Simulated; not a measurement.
System: C4H6GeO (charge 0, singlet). 
Structure (B3LYP-D3(BJ)/def2-TZVP minimum search):
```
C
C 1 1.3623
O 1 1.3751 2 108.86
C 3 1.3588 1 107.55 2 0.00
C 4 1.3554 3 110.44 1 0.00
H 4 1.0758 5 133.46 2 180.00
H 5 1.0767 4 126.51 6 0.00
H 2 1.0772 1 125.85 3 180.00
Ge 1 1.9394 2 132.82 8 0.00
H 9 1.5355 1 106.79 2 0.00
H 9 1.5374 10 110.12 1 119.85
H 9 1.5374 10 110.12 11 120.30
```

Wanted: atomisation energy (electronic, to ground-state atoms), in kcal/mol. Valence correlation only, unless marked. UHF or UKS for open shells. Spin-orbit coupling is left out. The frozen core is the preceding noble-gas configuration, with the filled d and f shells of earlier blocks. Non-relativistic. The coupled-cluster limit lacks core correlation, which all-electron functionals hold. CBS marks a two-point X^-3 extrapolation of the correlation energy; Hartree-Fock from the larger set.

```tsv
level	program	atomisation energy (kcal/mol)	minus last row
HF/STO-3G	unnamed code	1045.1	-125.2
BHLYP/def2-TZVPD	unnamed code	1122.9	-47.4
HSE06-D3(BJ)/def2-TZVPD	unnamed code + dftd3	1185.4	15.1
HSE06-D4/def2-TZVPD	unnamed code + dftd4	1186.3	16.0
wB97X-V/def2-TZVPD	unnamed code	1177.4	7.1
MP2/6-31G	unnamed code	1003.7	-166.6
CCSD(T)/CBS(cc-pVTZ,cc-pVQZ)	unnamed code	1170.3	0.0
```

The Hartree-Fock reference is unstable (checked in the largest basis), which strains HF and MP2.
